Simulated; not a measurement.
Consider the ligand exchange at the Al–C bond: `N=[C]([AlH2])[SiH3]` + `[NH2][AlH2]` → `[AlH2][NH][AlH2]` + `N=C[SiH3]`.

Isolated molecules relaxed with PBE0-D4/def2-TZVP; ΔE leaves out vibrations. CBS: MP2 limit from def2 TZ/QZ plus the TZ coupled-cluster correction, frozen cores. This one scheme is used for every species. Functionals use def2-TZVPP. Each species was taken in one conformer, which may not be the lowest.

```json
{"species": "`N=[C]([AlH2])[SiH3]`", "r2SCAN-D4 energy (Eh)": "-628.26844"}
{"species": "`[NH2][AlH2]`", "r2SCAN-D4 energy (Eh)": "-299.57926"}
{"species": "`[AlH2][NH][AlH2]`", "r2SCAN-D4 energy (Eh)": "-542.60919"}
{"species": "`N=C[SiH3]`", "r2SCAN-D4 energy (Eh)": "-385.27949"}
```

(1) Work out ΔE.

Largest T1 diagnostic among the species: 0.013.

Answers

(1) ΔE = (-542.60919) + (-385.27949) − (-628.26844) − (-299.57926) = -0.04098 Eh = -107.6 kJ/mol. CCSD(T)/CBS gives -107.3 kJ/mol.

At CCSD(T), def2-SVP lies −7.8 kJ/mol from the extrapolated value and def2-TZVPP −2.2 kJ/mol. In def2-TZVPP, CCSD(T) changes the Hartree–Fock value by +9.7 kJ/mol (the triples alone add +2.1 kJ/mol) and MP2 changes it by +7.6 kJ/mol. From PBE to PBE0 (25 % exact exchange), in def2-TZVPP and without D4, ΔE moves by −5.0 kJ/mol.

Wall times of runs on species here (6 to 10 atoms): CCSD(T)/def2-SVP single point (4 runs), 0.87 to 2.7 s each; PBE0-D4/def2-TZVP vibrational analysis (4 runs), 46 s to 2.3 min each. They ran on 2 threads of Arm Neoverse V2 or Intel Xeon at 2.8 GHz (where recorded). Some hosts were shared, and the program was a development build.
